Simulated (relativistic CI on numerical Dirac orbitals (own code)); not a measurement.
## Line list: Forbidden lines, Ac34+

These numbers are calculated, not measured: Dirac-Coulomb-Breit CI, orbitals from a KLI potential per configuration, model QED (radiative potential, 1s self-energy scaled to tabulated hydrogen-like ionisation energies), unscaled Slater integrals (own radial code, finite nucleus).

Configuration list (outside the closed core [Ar] 3d10): 4s²4p⁶4d¹⁰4f⁹, 4s²4p⁶4d⁹4f¹⁰, 4s²4p⁶4d¹⁰4f⁸5s, 4s²4p⁶4d⁸4f¹¹, 4s²4p⁶4d¹⁰4f⁷5s², 4s²4p⁶4d¹⁰4f⁸5p, 4s²4p⁵4d¹⁰4f¹⁰, 4s²4p⁶4d¹⁰4f⁸5d, 4s4p⁶4d¹⁰4f¹⁰, 4p⁶4d¹⁰4f¹¹, 4s4p⁵4d¹⁰4f¹¹. Levels of other configurations are missing.

```
λ vac (nm)                       Lower                       Upper  Type   A (s⁻¹)  E lower (eV)  E upper (eV)
    59.709   4s²4p⁶4d¹⁰4f⁹ ⁶H°15/2 [1]  4s²4p⁶4d¹⁰4f⁹ ⁴I°15/2 [32]    M1  1.34e+03        0.0000       20.7648
    77.610   4s²4p⁶4d¹⁰4f⁹ ⁴G°11/2 [3]  4s²4p⁶4d¹⁰4f⁹ ²I°13/2 [31]    M1  1.16e+03        4.2331       20.2084
    81.040   4s²4p⁶4d¹⁰4f⁹ ⁶H°15/2 [1]  4s²4p⁶4d¹⁰4f⁹ ⁴H°13/2 [18]    M1  4.26e+03        0.0000       15.2991
    94.358   4s²4p⁶4d¹⁰4f⁹ ⁶H°15/2 [1]  4s²4p⁶4d¹⁰4f⁹ ⁴K°17/2 [14]    M1  2.09e+03        0.0000       13.1397
    98.348    4s²4p⁶4d¹⁰4f⁹ ⁴F°9/2 [2]   4s²4p⁶4d¹⁰4f⁹ ²H°9/2 [20]    M1  7.84e+03        3.3989       16.0055
    98.952   4s²4p⁶4d¹⁰4f⁹ ⁶H°13/2 [5]  4s²4p⁶4d¹⁰4f⁹ ²I°13/2 [31]    M1  2.25e+03        7.6787       20.2084
    102.53   4s²4p⁶4d¹⁰4f⁹ ⁶H°13/2 [5]  4s²4p⁶4d¹⁰4f⁹ ⁴G°11/2 [30]    M1  2.90e+03        7.6787       19.7708
    105.32   4s²4p⁶4d¹⁰4f⁹ ⁴G°11/2 [3]   4s²4p⁶4d¹⁰4f⁹ ²H°9/2 [20]    M1  1.10e+03        4.2331       16.0055
    106.40   4s²4p⁶4d¹⁰4f⁹ ⁴G°11/2 [3]  4s²4p⁶4d¹⁰4f⁹ ²H°11/2 [19]    M1  7.72e+03        4.2331       15.8856
    111.65    4s²4p⁶4d¹⁰4f⁹ ⁶F°7/2 [8]   4s²4p⁶4d¹⁰4f⁹ ⁴F°5/2 [33]    M1  4.03e+03        9.9043       21.0095
    117.13   4s²4p⁶4d¹⁰4f⁹ ⁶H°15/2 [9]  4s²4p⁶4d¹⁰4f⁹ ⁴I°15/2 [32]    M1  1.69e+04       10.1794       20.7648
    119.83   4s²4p⁶4d¹⁰4f⁹ ⁶H°9/2 [10]   4s²4p⁶4d¹⁰4f⁹ ²F°7/2 [34]    M1  1.34e+04       10.7225       21.0696
    121.01   4s²4p⁶4d¹⁰4f⁹ ⁴F°7/2 [11]   4s²4p⁶4d¹⁰4f⁹ ⁴F°5/2 [33]    M1  1.50e+04       10.7638       21.0095
    121.80   4s²4p⁶4d¹⁰4f⁹ ⁶H°15/2 [1]   4s²4p⁶4d¹⁰4f⁹ ⁶H°15/2 [9]    M1  1.06e+04        0.0000       10.1794
    123.52    4s²4p⁶4d¹⁰4f⁹ ⁴D°3/2 [4]   4s²4p⁶4d¹⁰4f⁹ ⁴P°3/2 [21]    M1  4.25e+03        6.4006       16.4380
    123.63   4s²4p⁶4d¹⁰4f⁹ ⁶H°15/2 [9]  4s²4p⁶4d¹⁰4f⁹ ²I°13/2 [31]    M1  2.10e+03       10.1794       20.2084
    128.21   4s²4p⁶4d¹⁰4f⁹ ⁶H°13/2 [5]  4s²4p⁶4d¹⁰4f⁹ ⁶H°11/2 [23]    M1  1.97e+04        7.6787       17.3494
    138.65   4s²4p⁶4d¹⁰4f⁹ ⁶F°11/2 [7]   4s²4p⁶4d¹⁰4f⁹ ⁶F°9/2 [28]    M1  1.28e+04        9.9030       18.8452
    152.64   4s²4p⁶4d¹⁰4f⁹ ⁶H°9/2 [10]   4s²4p⁶4d¹⁰4f⁹ ⁶F°9/2 [28]    M1  2.41e+03       10.7225       18.8452
    153.42   4s²4p⁶4d¹⁰4f⁹ ⁴F°7/2 [11]   4s²4p⁶4d¹⁰4f⁹ ⁶F°9/2 [28]    M1  2.36e+03       10.7638       18.8452
    161.47   4s²4p⁶4d¹⁰4f⁹ ⁶H°15/2 [1]   4s²4p⁶4d¹⁰4f⁹ ⁶H°13/2 [5]    M1  9.26e+03        0.0000        7.6787
    162.60  4s²4p⁶4d¹⁰4f⁹ ⁴K°17/2 [14]  4s²4p⁶4d¹⁰4f⁹ ⁴I°15/2 [32]    M1  1.96e+03       13.1397       20.7648
    162.70   4s²4p⁶4d¹⁰4f⁹ ⁶H°13/2 [5]  4s²4p⁶4d¹⁰4f⁹ ⁴H°13/2 [18]    M1  1.08e+03        7.6787       15.2991
    168.34    4s²4p⁶4d¹⁰4f⁹ ⁴F°9/2 [2]   4s²4p⁶4d¹⁰4f⁹ ⁴F°7/2 [11]    M1  8.31e+03        3.3989       10.7638
    169.29    4s²4p⁶4d¹⁰4f⁹ ⁴F°9/2 [2]   4s²4p⁶4d¹⁰4f⁹ ⁶H°9/2 [10]    M1  1.38e+03        3.3989       10.7225
    190.62    4s²4p⁶4d¹⁰4f⁹ ⁴F°9/2 [2]   4s²4p⁶4d¹⁰4f⁹ ⁶F°11/2 [7]    M1  2.07e+03        3.3989        9.9030
    191.05   4s²4p⁶4d¹⁰4f⁹ ⁴G°11/2 [3]   4s²4p⁶4d¹⁰4f⁹ ⁶H°9/2 [10]    M1  5.93e+03        4.2331       10.7225
    193.06    4s²4p⁶4d¹⁰4f⁹ ⁴D°3/2 [4]   4s²4p⁶4d¹⁰4f⁹ ⁶F°5/2 [13]    M1  3.12e+03        6.4006       12.8226
    199.42    4s²4p⁶4d¹⁰4f⁹ ⁴D°3/2 [4]   4s²4p⁶4d¹⁰4f⁹ ⁴D°1/2 [12]    M1  6.31e+03        6.4006       12.6180
    227.78    4s²4p⁶4d¹⁰4f⁹ ²D°5/2 [6]   4s²4p⁶4d¹⁰4f⁹ ⁴P°5/2 [17]    M1  3.32e+03        9.7105       15.1537
```

Terms are leading LS components. Brackets give the number of a level in order of energy, since labels repeat. The list gives strong lines, with weight on those to low levels, among the lowest 400 of 9462 levels, so that lines to higher ones, which can be the strongest, are missing. Levels whose partners in the same complex of configurations lie outside the list can be far off, and so can their lines. Rates are taken at the computed energies, electric ones in the length gauge.

At this charge energies of transitions that change n are usually good to better than 1 %, and those within a shell (Δn = 0) to a few per cent. Terms inside the open d or f shell come out 10 to 20 % too wide with unscaled integrals.

LS names give the leading component of a level, which can be under half, so a name can repeat, a term be missing and a line seem to break the LS rules.

Time and hardware: the calculation behind this took 21 s on one thread (processor not recorded).
